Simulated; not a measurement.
Program: an electronic-structure code. Geometries: PBE0-D4/def2-TZVP. ΔE: electronic, gas phase. CCSD(T)/CBS is the MP2 limit (def2-TZVPP, def2-QZVPP) plus CCSD(T) − MP2 in def2-TZVPP, frozen cores. This one scheme is used for every species. Functionals use def2-TZVPP. B3LYP here is the variant with VWN-RPA as its local correlation; programs differ in this. For As outer-core shells are correlated without core-valence functions, which leaves a few kJ/mol of doubt a bond. Scalar relativity is left out up to krypton. Each species was taken in one conformer, which may not be the lowest.

`[AsH2]CB1CC1` + CH₃OH → `CO[AsH2]` + `CB1CC1`  (ligand exchange at the As–C bond)

```json
{"level": "r2SCAN-D4", "ΔE (kcal/mol)": "2.2", "difference from CCSD(T)/CBS": "-1.4"}
{"level": "PBE0-D4", "ΔE (kcal/mol)": "3.7", "difference from CCSD(T)/CBS": "0.1"}
{"level": "B3LYP-D4", "ΔE (kcal/mol)": "1.1", "difference from CCSD(T)/CBS": "-2.5"}
{"level": "ωB97M-V", "ΔE (kcal/mol)": "1.4", "difference from CCSD(T)/CBS": "-2.2"}
{"level": "B2PLYP", "ΔE (kcal/mol)": "0.9", "difference from CCSD(T)/CBS": "-2.7"}
{"level": "PBE", "ΔE (kcal/mol)": "2.2", "difference from CCSD(T)/CBS": "-1.4"}
{"level": "PBE0", "ΔE (kcal/mol)": "2.9", "difference from CCSD(T)/CBS": "-0.7"}
{"level": "B3LYP", "ΔE (kcal/mol)": "-0.4", "difference from CCSD(T)/CBS": "-4.0"}
{"level": "HF/def2-TZVPP", "ΔE (kcal/mol)": "-1.9", "difference from CCSD(T)/CBS": "-5.5"}
{"level": "MP2/def2-TZVPP", "ΔE (kcal/mol)": "4.6", "difference from CCSD(T)/CBS": "1.0"}
{"level": "SCS-MP2/def2-TZVPP", "ΔE (kcal/mol)": "2.6", "difference from CCSD(T)/CBS": "-1.0"}
{"level": "CCSD/def2-TZVPP", "ΔE (kcal/mol)": "2.9", "difference from CCSD(T)/CBS": "-0.7"}
{"level": "CCSD(T)/def2-TZVPP", "ΔE (kcal/mol)": "3.5", "difference from CCSD(T)/CBS": "-0.1"}
{"level": "HF/def2-QZVPP", "ΔE (kcal/mol)": "-2.2", "difference from CCSD(T)/CBS": "-5.8"}
{"level": "HF/CBS(def2)", "ΔE (kcal/mol)": "-2.2", "difference from CCSD(T)/CBS": "-5.8"}
{"level": "CCSD/CBS(def2)", "ΔE (kcal/mol)": "3.0", "difference from CCSD(T)/CBS": "-0.6"}
{"level": "CCSD(T)/CBS", "ΔE (kcal/mol)": "3.6", "difference from CCSD(T)/CBS": "0"}
```

Largest T1 diagnostic among the species: 0.012.

The D4 term adds +1.5 kcal/mol with B3LYP and +0.9 kcal/mol with PBE0; it sums over pairs of atoms, weighted by their polarisabilities, and B3LYP, whose exchange is more repulsive, gets the larger term. In def2-TZVPP, CCSD(T) changes the Hartree–Fock value by +5.3 kcal/mol (the triples alone add +0.6 kcal/mol) and MP2 changes it by +6.4 kcal/mol.

CCSD(T)/CBS has its own doubt, a few kJ/mol and more with outer-core shells, so smaller differences from it don't rank the levels.

Wall-clock times of runs on species here (6 to 13 atoms): PBE0-D4/def2-TZVPP single point (4 runs), 1.2 to 3.7 s each on 2 threads, plus one NVIDIA H100 GPU for one of the runs; r2SCAN-D4/def2-TZVPP single point (4 runs), 2.6 to 3.9 s each on 2 threads, plus one NVIDIA H100 GPU for one of the runs; wB97M-V/def2-TZVPP single point (4 runs), 5 to 9.5 s each on 2 threads, plus one NVIDIA H100 GPU for one of the runs; PBE0-D4/def2-TZVP relaxation (4 runs), 6 to 43 s each on 2 threads, plus one NVIDIA H100 GPU for one of the runs; CCSD(T)/def2-TZVPP single point (4 runs), 6.5 to 68 s each on 2 threads, plus one NVIDIA H100 GPU for one of the runs; CCSD(T)/def2-QZVPP single point, 87 s on 2 threads. They ran on AMD EPYC 7B13 or AMD EPYC 7R13 (where recorded). Some hosts and some GPUs were shared with other jobs. The program was a development build.
